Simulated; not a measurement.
A set of 12 reactions (ligand exchange), with CCSD(T)/CBS values in kJ/mol:

| reaction | ΔE |
| --- | --- |
| `BC=NB` + `OCF` → `BOCF` + `BN=C` | -129.5 |
| `BCBCl` + `OC[SiH2]Br` → `BOC[SiH2]Br` + `CBCl` | -132.7 |
| `[CH3][SnH2][SiH2]F` + `N=C=O` → `O=C=N[SiH2]F` + `[CH3][SnH3]` | -84.5 |
| `C[SiH2][GeH2][F]` + `BO` → `B[O][GeH2][F]` + `C[SiH3]` | -24.2 |
| `[CH3][AlH][SiH2]S[SiH3]` + `CNC` → `CN(C)[SiH3]` + `[CH3][AlH][SiH2]S` | 37.5 |
| `OB(O)c1ccsc1` + `FC(F)(F)S` → `OB(O)SC(F)(F)F` + `c1ccsc1` | -33.6 |
| `[F][Ti]([F])([F])[F]` + `OCC(F)(F)F` → `FC(F)(F)C[O][Ti]([F])([F])[F]` + H–F | 24.5 |
| `B[SiH](F)CC` + NH₃ → `B[SiH](N)F` + `CC` | -71.5 |
| `[SiH3][SiH2][N]1[CH2][AlH]1` + `CC[TeH]` → `CC[Te][SiH3]` + `[SiH3][N]1[CH2][AlH]1` | -61.7 |
| `[SiH3][O][ZnH]` + `[SH][GaH2]` → `[ZnH][S][GaH2]` + `O[SiH3]` | -33.0 |
| `C=CC[O][AlH2]` + `N=C=CO` → `N=C=C[O][AlH2]` + `C=CCO` | -6.9 |
| `[AlH2][BH]CCl` + `O[SiH](O)Br` → `O[SiH](Br)[O][AlH2]` + `BCCl` | -189.8 |

Program: an electronic-structure code. Geometries: PBE0-D4/def2-TZVP. ΔE: electronic, gas phase. CCSD(T)/CBS is the MP2 limit (def2-TZVPP, def2-QZVPP) plus CCSD(T) − MP2 in def2-TZVPP, frozen cores. This one scheme is used for every species. DFT in def2-TZVPP. B3LYP here is the variant with VWN-RPA as its local correlation; programs differ in this. def2 core potentials past Kr. For Br, Ga, Ge, Sn, Te, Ti outer-core shells are correlated without core-valence functions, which leaves a few kJ/mol of doubt a bond. Scalar relativity is left out up to krypton. Each species was taken in one conformer, which may not be the lowest. Close contacts that the SMILES don't draw, and that count in the energies: H···Al 1.98 Å in `[CH3][AlH][SiH2]S[SiH3]`; Cl···B 2.18 Å in `[AlH2][BH]CCl`.

Task: Give the mean, mean absolute and largest difference (level minus CCSD(T)/CBS, kJ/mol) for: PBE-D4, r2SCAN-D4, PBE0-D4, B3LYP-D4, ωB97X-V, ωB97M-V, PBE, r2SCAN, SCS-MP2/def2-TZVPP, CCSD/def2-TZVPP, CCSD(T)/def2-TZVPP, HF/def2-QZVPP, SCS-MP2/def2-QZVPP, MP2/CBS(def2). (Estimate.)

Result: the program gave:
| level | mean | mean absolute | largest |
| --- | --- | --- | --- |
| PBE-D4 | 9.5 | 10.6 | 29.8 |
| r2SCAN-D4 | 3.1 | 4.1 | 15.9 |
| PBE0-D4 | 6.0 | 7.4 | 18.4 |
| B3LYP-D4 | -0.2 | 3.9 | 7.8 |
| ωB97X-V | 1.0 | 3.7 | 16.8 |
| ωB97M-V | 0.5 | 2.6 | 15.1 |
| PBE | 9.2 | 10.1 | 29.5 |
| r2SCAN | 3.0 | 4.2 | 18.2 |
| SCS-MP2/def2-TZVPP | -3.9 | 6.9 | -14.5 |
| CCSD/def2-TZVPP | -1.4 | 5.2 | -9.3 |
| CCSD(T)/def2-TZVPP | -0.1 | 3.2 | 6.3 |
| HF/def2-QZVPP | -11.9 | 16.8 | -45.9 |
| SCS-MP2/def2-QZVPP | -4.0 | 6.1 | -13.1 |
| MP2/CBS(def2) | -2.7 | 3.3 | -12.7 |

The largest T1 diagnostic in the set is 0.023, for `[F][Ti]([F])([F])[F]` (customary mark 0.02).

CCSD(T)/CBS is a level of theory with its own doubt, and the functionals carry their triple-zeta basis error, so these figures describe this set and don't rank the functionals.

Wall-clock times of runs on species here (2 to 14 atoms): PBE-D4/def2-TZVPP single point (48 runs), 0.2 to 7 s each on 2 to 4 threads, plus one NVIDIA H100 GPU for 3 of the runs; B3LYP-D4/def2-TZVPP single point (48 runs), 0.25 to 12 s each on 2 to 4 threads, plus one NVIDIA H100 GPU for 3 of the runs; B97M-V/def2-TZVPP single point (39 runs), 0.45 to 18 s each on 2 to 4 threads, plus one NVIDIA H100 GPU for one of the runs; MP2/def2-QZVPP single point (40 runs), 4.3 to 42 s each on 2 to 4 threads, plus one NVIDIA H100 GPU for 3 of the runs; CCSD(T)/def2-QZVPP single point (5 runs), 0.75 s to 4.8 min each on 2 threads; PBE0-D4/def2-TZVP vibrational analysis (39 runs), 1.2 s to 5.2 min each on 2 to 4 threads, plus one NVIDIA H100 GPU for one of the runs. They ran on various AMD EPYC, Arm Neoverse and Intel Xeon processors (where recorded). Some hosts and some GPUs were shared, and the program was a development build.
